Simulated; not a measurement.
Question: These are the eigenvalues of the occupied orbitals of an atom or ion with whole-number occupations (eV). All-electron calculation, Dirac Kohn-Sham, PBE, spin-unpolarised, spherical densities, point nucleus. Program: a radial shooting solver on a logarithmic mesh with Libxc functionals.

orbital  eigenvalue
1s1/2     -144425.4
2s1/2     -32015.23
2p1/2     -31143.06
2p3/2     -25540.63
3s1/2     -11819.86
3p1/2     -11451.61
3p3/2     -10046.43
3d3/2     -9529.284
3d5/2     -9248.858

Which element is it, and in what charge state? The configuration may be excited. Open shells, if any, are shared by 2j + 1.

Answer: Z = 99, einsteinium, charge +73: Es73+ in [Ar] 3d8. The list shows which subshells hold electrons but not how many an open one holds; the 1s level, -5307.5 hartree, gives Z - s = 103.0 by -(Z - s)^2/2, which with screening and relativity narrows Z to a few neighbours, and the depths of the outer levels then fix element, charge and occupations together.

The calculation behind this took 0.09 s of wall time on one thread (processor not recorded).
